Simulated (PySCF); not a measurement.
Excitations are Tamm–Dancoff values on a coarser integration grid. The basis has no diffuse functions, so Rydberg states are missing or too high.

## B11H14N11 (charge 0, multiplicity 1)

Calculation: ωB97X-D3(BJ)/def2-SVP // PBE0-D3(BJ)/def2-SVP (PySCF).

```yaml
HOMO: -9.43 eV
dipole_moment: 5.62 D
LUMO: 1.97 eV
HOMO–LUMO gap: 11.40 eV
S1 excitation (TDA): 6.96 eV
S1 oscillator strength: 0.085
brightest of the four lowest singlets (TDA): 7.18 eV
T1 excitation (TDA): 6.52 eV
S1–T1 gap (TDA): 0.44 eV
vertical ionisation energy (Delta-SCF): 9.18 eV
total_energy: -884.9222 Ha
cost: around 3.0 core-hours (rough)
```

```xyz
36

B     -3.7624     0.7560    -0.0004
N     -5.0284     1.4327    -0.0012
B     -6.2674     0.7348    -0.0022
N     -6.2187    -0.6923    -0.0022
B     -4.9968    -1.4230    -0.0016
N     -3.7502    -0.6980    -0.0008
B     -1.2543     0.7722     0.0009
N     -2.5125     1.4519     0.0006
B     -2.4959    -1.4038    -0.0005
N     -1.2503    -0.6827     0.0000
B      1.2544     0.7721     0.0017
N      0.0000     1.4599     0.0021
B      0.0000    -1.3965    -0.0005
N      1.2503    -0.6827     0.0001
B      3.7624     0.7559     0.0020
N      2.5125     1.4519     0.0028
B      2.4958    -1.4038    -0.0009
N      3.7502    -0.6981    -0.0002
B      6.2674     0.7346     0.0019
N      5.0284     1.4326     0.0032
B      4.9968    -1.4232    -0.0015
N      6.2187    -0.6925    -0.0004
H     -5.0527     2.4440    -0.0014
H     -7.3208     1.3297    -0.0030
H     -7.0875    -1.2095    -0.0029
H     -5.0061    -2.6310    -0.0018
H     -2.5209     2.4639     0.0009
H     -2.4889    -2.6103    -0.0009
H      0.0000     2.4719     0.0029
H      0.0000    -2.6027    -0.0015
H      2.5210     2.4639     0.0043
H      2.4888    -2.6104    -0.0024
H      7.3208     1.3295     0.0028
H      5.0528     2.4438     0.0050
H      5.0060    -2.6312    -0.0036
H      7.0875    -1.2097    -0.0013
```
